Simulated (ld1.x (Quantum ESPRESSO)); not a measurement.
## How hard is this Fr (Z = 87) TM semilocal potential?

```
Element                 : Fr
Generator               : ld1.x (Quantum ESPRESSO) 7.5
Type                    : norm-conserving Troullier–Martins (semilocal form)
Functional              : LDA (PZ)
Relativity              : scalar-relativistic
Frozen core             : [Rn]
Valence charge          : 1
Reference configuration : 6d0 7s0.75 7p0.25
Partial waves           : 7s (bound): rc 4.20 bohr; 6d (bound, empty): rc 4.20 bohr; 5f channel at -0.05 Ry: rc 3.60 bohr; 7p (bound): rc 4.10 bohr
Local potential         : the p channel
Core correction         : a·sin(br)/r model core inside 2.35 bohr
```

The pseudo-atom Hamiltonian at the reference potential is diagonalised in spherical Bessel functions j_l(qr) that vanish at 20 bohr, with q² up to the cutoff. All-electron valence levels (Ry): 7s -0.1877, 6d -0.0403, 7p -0.0634.

Question: How do the lowest levels (Ry) of each channel move with the cutoff, and are there ghosts?

Answer:

```
cutoff (Ry)     s #1     s #2     d #1    f #1     p #1    p #2  Σ f·Δε (mRy)
          8  -0.1876  -0.0080  -0.0398  0.0626  -0.0615  0.0485           0.3
         10  -0.1877  -0.0080  -0.0398  0.0625  -0.0617  0.0476           0.2
        400  -0.1877  -0.0080  -0.0398  0.0625  -0.0627  0.0446           0.0
```

Result: no extra level below or beside the all-electron valence levels (s, d, f, p tested); the semilocal form is local in each channel, so this says nothing of the separable form that plane-wave codes build from it; 10 mRy is reached at 6 Ry and 1 mRy at 6 Ry.

Cost: the run behind this took 2 s of wall time on one thread (processor not recorded).
